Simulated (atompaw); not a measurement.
## Pseudopotential generation for Rh (Z = 45): PAW (atompaw), PBE, scalar-relativistic.

Rh, PAW, made with atompaw 4.2.0.5 (PBE, scalar-relativistic). Core [Kr], reference 4d8 5s0 5p0 (charge +1). Waves: 5s (bound, empty): rc 1.05 bohr; 5s channel at -0.45 Ry: rc 3.00 bohr; 5p (bound, empty): rc 3.00 bohr; 5p channel at 0.6 Ry: rc 3.00 bohr; 4d (bound): rc 1.95 bohr; 4d channel at 1.9 Ry: rc 3.00 bohr. Local part: bessel scheme, radius 2.90 bohr. Core correction: smooth core density matched at 2.75 bohr. Augmentation charge: sinc compensation charge, radius 2.95 bohr; PAW radius 3.00 bohr; waves and projectors: custom rrkj vanderbiltortho.

All-electron outer shells of the reference configuration (PBE, scalar-relativistic, ld1.x):

| shell | level (eV) | outermost node (bohr) | outermost maximum (bohr) |
| --- | --- | --- | --- |
| 4p | -58.15 | 0.47 | 0.94 |
| 4d | -13.58 | 0.46 | 1.14 |
| 5s | -10.78 | 1.19 | 2.51 |
| 5p | -6.19 | 1.34 | 3.22 |

Problem. Is a potential produced?

Solution. No. atompaw 4.2.0.5 stopped with "atompaw: The overlap operator has at least one negative eigenvalue!": the overlap operator built from these waves and projectors is not positive definite. The 5s radius of 1.05 bohr lies inside the outermost node of the all-electron wave at 1.19 bohr.

Run time: the atompaw run behind this lasted 7.6 s of wall time on one thread (processor not recorded).
